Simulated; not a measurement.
The gradient vanishes at this geometry of C2H4Ge (drawn as [CH]1=[CH][GeH2]1).

```xyz
7

C     -0.6985    -0.8115     0.0000
C      0.6985    -0.8115     0.0000
Ge     0.0000     0.9708     0.0000
H     -1.3778    -1.6715     0.0000
H      1.3778    -1.6715     0.0000
H     -1.1956     1.9976     0.0000
H      1.1956     1.9976     0.0000
```
Charge 0, spin multiplicity 1.

Problem. Is this stationary point a minimum or a saddle point for frozen-core MP2/def2-TZVP, restricted? Give the evidence from the Hessian.

Solution. First-order saddle, 1031i cm⁻¹. Modes (cm⁻¹): 1031i, 210, 514, 650, 671, 713, 990, 1070, 1085, 1215, 1383, 1909, 2024, 3054, 3074. The lowest imaginary mode moves mainly H7, H6. Stepping along it and relaxing lowers the energy by 59.4 kcal/mol: the bonds are kept (that point against this one: C–C 1.33 against 1.40 Å; Ge–H 1.52 against 1.58 Å; sorted bond angles differing by up to 32°; C–C–Ge–H torsions 102° against 0/180°), and the point group is then C2v (minimum). The multiplicity was held at 1; other spin states were not compared, and one may lie lower.
